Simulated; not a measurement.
Results of a calculation; reference values are marked as such.
Ionisation of the actinium ion Ac3+, [Rn], to Ac4+, [Hg] 6p5, under several functionals. Scalar-relativistic Kohn-Sham, spin-unpolarised, spherical densities, finite nucleus; a radial shooting solver on a logarithmic mesh with Libxc functionals.

\begin{tabular}{lrrrrrr}
functional & E(Ac3+) (hartree) & Exc (hartree) & IE (eV) & -e(HOMO) (eV) & <r> HOMO (bohr) & IE error (eV) \\ \hline
exchange-only B88 & -25686.6521 & -440.4404 & 45.602 & 40.043 & 1.930 & +0.802 \\
SOGGA & -25683.0957 & -436.9762 & 46.774 & 41.208 & 1.920 & +1.974 \\
OLYP & -25698.7016 & -452.8261 & 46.868 & 41.301 & 1.915 & +2.068 \\
LDA (Slater exchange, Perdew-Zunger correlation) & -25677.1770 & -431.1114 & 47.047 & 41.465 & 1.921 & +2.247 \\
Wu-Cohen GGA & -25688.6644 & -442.5109 & 46.875 & 41.302 & 1.920 & +2.075 \\
BLYP & -25691.4066 & -445.2205 & 46.599 & 41.028 & 1.927 & +1.799 \\
TASK exchange with Perdew-Wang LDA correlation & -25691.0903 & -441.2710 & 47.709 & 42.198 & 1.909 & +2.909 \\
revPBE & -25690.6895 & -444.5449 & 46.770 & 41.211 & 1.921 & +1.970 \\
LDA (Slater exchange, VWN5 correlation) & -25677.2013 & -431.1357 & 47.053 & 41.470 & 1.921 & +2.253 \\
exchange-only LDA & -25667.8921 & -421.7561 & 45.533 & 39.968 & 1.930 & +0.733 \\
\end{tabular}

NIST Atomic Spectra Database: 45 eV (semi-empirical). Closest: exchange-only LDA. The Delta-SCF values span 2.18 eV, the total energies 30.81 hartree. The highest occupied level is 6p. Spin polarisation and multiplet splitting are left out, so open shells lie too high by an amount that depends on their filling. Spin-orbit splitting is averaged out at the scalar-relativistic level.

Beside tabulated values, note that spin-unpolarised runs miss the spin-polarisation part of the exchange energy of open shells, and scalar-relativistic runs lack spin-orbit coupling.

Run times: 20 timed runs behind this took 0.15 to 0.17 s of wall time each (median 0.16 s), on one thread (processor not recorded).
